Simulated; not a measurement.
Nudged elastic band run: Si$_{40}$H$_{18}$S

The input (input.yaml):

```yaml
crystal:
  lattice:
    - [7.67918, 0.0, 0.0]
    - [0.0, 15.358359, 0.0]
    - [0.0, 0.0, 18.2555]
  atoms:
    - { symbol: H, position: [0.409392, 0.0, 0.054778] }
    - { symbol: H, position: [0.090608, 0.0, 0.054778] }
    - { symbol: H, position: [0.909392, 0.0, 0.054778] }
    - { symbol: H, position: [0.590608, 0.0, 0.054778] }
    - { symbol: H, position: [0.409392, 0.25, 0.054778] }
    - { symbol: H, position: [0.090608, 0.25, 0.054778] }
    - { symbol: H, position: [0.909392, 0.25, 0.054778] }
    - { symbol: H, position: [0.590608, 0.25, 0.054778] }
    - { symbol: H, position: [0.409392, 0.5, 0.054778] }
    - { symbol: H, position: [0.090608, 0.5, 0.054778] }
    - { symbol: H, position: [0.909392, 0.5, 0.054778] }
    - { symbol: H, position: [0.590608, 0.5, 0.054778] }
    - { symbol: H, position: [0.409392, 0.75, 0.054778] }
    - { symbol: H, position: [0.090608, 0.75, 0.054778] }
    - { symbol: H, position: [0.909392, 0.75, 0.054778] }
    - { symbol: H, position: [0.590608, 0.75, 0.054778] }
    - { symbol: Si, position: [0.25, 0.0, 0.1021884] }
    - { symbol: Si, position: [0.75, 0.0, 0.1021884] }
    - { symbol: Si, position: [0.25, 0.25, 0.1021884] }
    - { symbol: Si, position: [0.75, 0.25, 0.1021884] }
    - { symbol: Si, position: [0.25, 0.5, 0.1021884] }
    - { symbol: Si, position: [0.75, 0.5, 0.1021884] }
    - { symbol: Si, position: [0.25, 0.75, 0.1021884] }
    - { symbol: Si, position: [0.75, 0.75, 0.1021884] }
    - { symbol: Si, position: [0.24993233, 0.1254344, 0.17190781] }
    - { symbol: Si, position: [0.74976065, 0.12466147, 0.17195365] }
    - { symbol: Si, position: [0.25082059, 0.37464869, 0.17856053] }
    - { symbol: Si, position: [0.7510719, 0.37480491, 0.18018577] }
    - { symbol: Si, position: [0.24636905, 0.6244552, 0.17324787] }
    - { symbol: Si, position: [0.74724073, 0.6251664, 0.17223093] }
    - { symbol: Si, position: [0.25052547, 0.87581098, 0.17951797] }
    - { symbol: Si, position: [0.75040225, 0.87497312, 0.17897136] }
    - { symbol: Si, position: [-2.772e-05, 0.12537646, 0.24324339] }
    - { symbol: Si, position: [0.4997745, 0.12532767, 0.24340203] }
    - { symbol: Si, position: [0.00343912, 0.37475156, 0.25657323] }
    - { symbol: Si, position: [0.49915766, 0.3745687, 0.25614538] }
    - { symbol: Si, position: [-0.00543627, 0.62605083, 0.24542812] }
    - { symbol: Si, position: [0.4984923, 0.62598699, 0.24403921] }
    - { symbol: Si, position: [3.015e-05, 0.8761435, 0.25609814] }
    - { symbol: Si, position: [0.50105437, 0.87602236, 0.25615352] }
    - { symbol: Si, position: [-0.01471556, 0.00675222, 0.32592897] }
    - { symbol: Si, position: [0.51657993, 0.00657496, 0.32617434] }
    - { symbol: Si, position: [0.01737093, 0.24389652, 0.32618292] }
    - { symbol: Si, position: [0.48440485, 0.24398913, 0.3261371] }
    - { symbol: Si, position: [0.02796934, 0.5043147, 0.32762315] }
    - { symbol: Si, position: [0.48695711, 0.50534406, 0.32530006] }
    - { symbol: Si, position: [0.00401706, 0.74553945, 0.32503439] }
    - { symbol: Si, position: [0.49650006, 0.74482237, 0.32431001] }
    - { symbol: Si, position: [0.25105554, 0.06377161, 0.36683047] }
    - { symbol: Si, position: [0.75112236, 0.0415031, 0.40645151] }
    - { symbol: Si, position: [0.25087858, 0.20921966, 0.40698404] }
    - { symbol: Si, position: [0.75086547, 0.18712862, 0.36649849] }
    - { symbol: Si, position: [0.25814952, 0.54041036, 0.41054222] }
    - { symbol: Si, position: [0.75749284, 0.5525074, 0.36475795] }
    - { symbol: Si, position: [0.25089417, 0.69842981, 0.39108706] }
    - { symbol: Si, position: [0.75037735, 0.70628575, 0.38836985] }
    - { symbol: S, position: [0.25182755, 0.7495377, 0.50212923] }
    - { symbol: H, position: [0.74840032, 0.72581804, 0.4687702] }
    - { symbol: H, position: [0.25391521, 0.83446049, 0.48199646] }
basis:
  ecutwfc: 420.0
kpoints:
  mp_grid: { grid: [2, 1, 1] }
hamiltonian:
  xc: pbe
  dispersion: d3bj
  pseudopotentials: { kind: paw, paw: { folder: soft_1 } }
scf:
  occupations: { method: gaussian, width: 0.02 }
  lower_state_search: "off"
neb:
  images: 7
  f_tol: 0.05
  initial_path: idpp
  max_iterations: 30
  constraints:
    - { sites: [0, 1, 2, 3, 4, 5, 6, 7, 8, 9, 10, 11, 12, 13, 14, 15, 16, 17, 18, 19, 20, 21, 22, 23] }
  final_atoms:
    - { symbol: H, position: [0.409392, 0.0, 0.054778] }
    - { symbol: H, position: [0.090608, 0.0, 0.054778] }
    - { symbol: H, position: [0.909392, 0.0, 0.054778] }
    - { symbol: H, position: [0.590608, 0.0, 0.054778] }
    - { symbol: H, position: [0.409392, 0.25, 0.054778] }
    - { symbol: H, position: [0.090608, 0.25, 0.054778] }
    - { symbol: H, position: [0.909392, 0.25, 0.054778] }
    - { symbol: H, position: [0.590608, 0.25, 0.054778] }
    - { symbol: H, position: [0.409392, 0.5, 0.054778] }
    - { symbol: H, position: [0.090608, 0.5, 0.054778] }
    - { symbol: H, position: [0.909392, 0.5, 0.054778] }
    - { symbol: H, position: [0.590608, 0.5, 0.054778] }
    - { symbol: H, position: [0.409392, 0.75, 0.054778] }
    - { symbol: H, position: [0.090608, 0.75, 0.054778] }
    - { symbol: H, position: [0.909392, 0.75, 0.054778] }
    - { symbol: H, position: [0.590608, 0.75, 0.054778] }
    - { symbol: Si, position: [0.25, 0.0, 0.1021884] }
    - { symbol: Si, position: [0.75, 0.0, 0.1021884] }
    - { symbol: Si, position: [0.25, 0.25, 0.1021884] }
    - { symbol: Si, position: [0.75, 0.25, 0.1021884] }
    - { symbol: Si, position: [0.25, 0.5, 0.1021884] }
    - { symbol: Si, position: [0.75, 0.5, 0.1021884] }
    - { symbol: Si, position: [0.25, 0.75, 0.1021884] }
    - { symbol: Si, position: [0.75, 0.75, 0.1021884] }
    - { symbol: Si, position: [0.24976063, 0.12466147, 0.17195365] }
    - { symbol: Si, position: [0.74993231, 0.1254344, 0.17190781] }
    - { symbol: Si, position: [0.25107188, 0.37480491, 0.18018577] }
    - { symbol: Si, position: [0.75082057, 0.37464869, 0.17856053] }
    - { symbol: Si, position: [0.24724071, 0.6251664, 0.17223093] }
    - { symbol: Si, position: [0.74636903, 0.6244552, 0.17324787] }
    - { symbol: Si, position: [0.25040223, 0.87497312, 0.17897136] }
    - { symbol: Si, position: [0.75052545, 0.87581098, 0.17951797] }
    - { symbol: Si, position: [-0.00022552, 0.12532767, 0.24340203] }
    - { symbol: Si, position: [0.49997226, 0.12537646, 0.24324339] }
    - { symbol: Si, position: [-0.00084236, 0.3745687, 0.25614538] }
    - { symbol: Si, position: [0.5034391, 0.37475156, 0.25657323] }
    - { symbol: Si, position: [-0.00150772, 0.62598699, 0.24403921] }
    - { symbol: Si, position: [0.49456371, 0.62605083, 0.24542812] }
    - { symbol: Si, position: [0.00105435, 0.87602236, 0.25615352] }
    - { symbol: Si, position: [0.50003013, 0.8761435, 0.25609814] }
    - { symbol: Si, position: [0.01657991, 0.00657496, 0.32617434] }
    - { symbol: Si, position: [0.48528442, 0.00675222, 0.32592897] }
    - { symbol: Si, position: [-0.01559517, 0.24398913, 0.3261371] }
    - { symbol: Si, position: [0.51737091, 0.24389652, 0.32618292] }
    - { symbol: Si, position: [-0.01304291, 0.50534406, 0.32530006] }
    - { symbol: Si, position: [0.52796932, 0.5043147, 0.32762315] }
    - { symbol: Si, position: [-0.00349996, 0.74482237, 0.32431001] }
    - { symbol: Si, position: [0.50401704, 0.74553945, 0.32503439] }
    - { symbol: Si, position: [0.25112234, 0.0415031, 0.40645151] }
    - { symbol: Si, position: [0.75105552, 0.06377161, 0.36683047] }
    - { symbol: Si, position: [0.25086545, 0.18712862, 0.36649849] }
    - { symbol: Si, position: [0.75087856, 0.20921966, 0.40698404] }
    - { symbol: Si, position: [0.25749282, 0.5525074, 0.36475795] }
    - { symbol: Si, position: [0.7581495, 0.54041036, 0.41054222] }
    - { symbol: Si, position: [0.25037733, 0.70628575, 0.38836985] }
    - { symbol: Si, position: [0.75089415, 0.69842981, 0.39108706] }
    - { symbol: S, position: [0.75182753, 0.7495377, 0.50212923] }
    - { symbol: H, position: [1.2484003, 0.72581804, 0.4687702] }
    - { symbol: H, position: [0.75391519, 0.83446049, 0.48199646] }
  order_check: true
```

Run as:

```bash
$ dft run input.yaml --threads 4 --pin off --max-ram 10240MiB --backend cpu --events-out ev --progress --plain --runs-dir out
```

Output, in part (warnings, iteration lines):

```
NEB end point (image 0): max|allowed force component| = 2.555e-2 eV/Å (the criterion of neb.relax_end_points is 1.000e-2)
NEB end point (image 8): max|allowed force component| = 2.555e-2 eV/Å (the criterion of neb.relax_end_points is 1.000e-2)
WARN: dispersion: an atom stands within reach of a switch of its C6 between two reference coordination numbers of its element: through that C6 alone, e_disp changes by 0.025 eV or more while the distances to its neighbours run over a stretch of 0.05 Å that contains this geometry (sites counted from …
NEB iter   1: max|band force component| = 2.327e0 eV/Å  barrier→ = 5.4428 eV  barrier← = 5.4428 eV  Δτ_max = 0.2000 Å  (140 SCF iters)
NEB iter   2: max|band force component| = 1.716e0 eV/Å  barrier→ = 4.5466 eV  barrier← = 4.5466 eV  Δτ_max = 0.2000 Å  (87 SCF iters)
NEB iter   3: max|band force component| = 1.159e0 eV/Å  barrier→ = 4.1377 eV  barrier← = 4.1377 eV  Δτ_max = 0.1062 Å  (83 SCF iters)
NEB iter   4: max|band force component| = 5.273e-1 eV/Å  barrier→ = 3.9201 eV  barrier← = 3.9201 eV  Δτ_max = 0.2000 Å  (78 SCF iters)
NEB iter   5: max|band force component| = 1.557e0 eV/Å  barrier→ = 3.7305 eV  barrier← = 3.7305 eV  Δτ_max = 0.1011 Å  (78 SCF iters)
NEB iter   6: max|band force component| = 8.009e-1 eV/Å  barrier→ = 3.5572 eV  barrier← = 3.5572 eV  Δτ_max = 0.2000 Å  (74 SCF iters)
NEB iter   7: max|band force component| = 6.854e-1 eV/Å  barrier→ = 3.2115 eV  barrier← = 3.2115 eV  Δτ_max = 0.1023 Å  (79 SCF iters)
NEB iter   8: max|band force component| = 6.174e-1 eV/Å  barrier→ = 2.9643 eV  barrier← = 2.9643 eV  CI = image 4  Δτ_max = 0.2000 Å  (76 SCF iters)
[... lines left out ...]
Error: NEB band did not converge after 30 iterations: max|band force component| = 2.82e-1 eV/Å (threshold 5.0e-2); raise `neb.max_iterations` in a new run, which can start from the last band evaluated (`neb.initial_path`, with `crystal.atoms` and `neb.final_atoms` set to its first and last images), …
```

It did not converge within its limit. The band didn't meet its force threshold, so its energies are provisional: the largest band force was still 0.28 eV/Å, and over the last iterations the top moved between 2.10 and 2.14 eV. Neighbouring images lie up to 2.2 Å apart, so the band is torn or far too coarse. Limits of this set-up: coarse k mesh, thin slab, slab without dipole correction.

Final band (atoms are numbered from 1 in the order of the input):

| image | path coordinate (Å) | energy (eV) | Si55–S57 (Å) | Si56–H58 (Å) | Si55–H58 (Å) |
| --- | --- | --- | --- | --- | --- |
| 0 | 0.00 | 0.00 | 2.17 | 1.50 | 4.10 |
| 1 | 1.62 | 0.00 | 2.18 | 1.50 | 4.07 |
| 2 | 3.25 | -0.01 | 2.16 | 1.51 | 4.11 |
| 3 | 4.87 | 0.44 | 2.21 | 1.51 | 3.95 |
| 4 | 6.50 | 2.10 | 3.09 | 1.53 | 3.38 |
| 5 | 8.67 | 0.74 | 3.76 | 3.36 | 1.55 |
| 6 | 10.84 | -0.01 | 4.33 | 4.05 | 1.50 |
| 7 | 13.02 | 0.34 | 4.03 | 3.91 | 1.50 |
| 8 | 15.20 | 0.00 | 4.41 | 4.10 | 1.50 |

Time of the run: 50 min on 4 threads of Arm Neoverse V2, with other jobs on the host, peak memory 8.2 GiB.
